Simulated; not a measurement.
Species: the zinc ion Zn3+. Configuration: [Ar] 3d9 (the NIST ground configuration).

Calculated with a radial shooting solver on a logarithmic mesh with Libxc functionals: Dirac Kohn-Sham, BLYP, spin-unpolarised, spherical densities, finite nucleus; open shells fill j = l - 1/2 first; Fermi nuclear charge, rms radius 3.9283 fm.

Energy parts (hartree):
part                       energy
total                 -1793.91503
kinetic                1827.40641
electron-nucleus      -4286.15895
Hartree                 735.64487
exchange-correlation    -70.80735

Orbitals (lengths in bohr, moments of r in powers of bohr; r(max) is where P^2 peaks):
| orbital | occ. | eigenvalue (hartree) | r(max) | <r^4> |
|---|---|---|---|---|
| 1s1/2 | 2 | -351.6311 | 0.03291 | 0.00002982 |
| 2s1/2 | 2 | -44.12583 | 0.1893 | 0.006326 |
| 2p1/2 | 2 | -39.05519 | 0.1501 | 0.004510 |
| 2p3/2 | 4 | -38.17710 | 0.1529 | 0.004778 |
| 3s1/2 | 2 | -6.27704 | 0.5871 | 0.4550 |
| 3p1/2 | 2 | -4.66721 | 0.5851 | 0.5804 |
| 3p3/2 | 4 | -4.55251 | 0.5932 | 0.6154 |
| 3d3/2 | 4 | -1.87155 | 0.5564 | 1.766 |
| 3d5/2 | 5 | -1.85701 | 0.5592 | 1.809 |
| 4s1/2 | 0 | -1.32132 | 1.774 | 31.90 |
| 4p1/2 | 0 | -1.00322 | 2.038 | 57.20 |
| 4p3/2 | 0 | -0.99292 | 2.061 | 59.33 |

The highest occupied level is 3d5/2 at -50.532 eV. The electron density at the nucleus is 2.508e+04 e/bohr^3. For comparison, the ionisation energy in NIST's Atomic Spectra Database is 59.57 eV (measured). In exact Kohn-Sham theory the highest level is minus the ionisation energy, but local and semilocal functionals leave it too shallow, through self-interaction and a potential that decays too fast; potentials with the right tail come closer.

Beside tabulated values, note that spin-unpolarised runs miss the spin-polarisation part of the exchange energy of open shells.

The run behind this took 0.1 s (wall time) on one thread (processor not recorded).
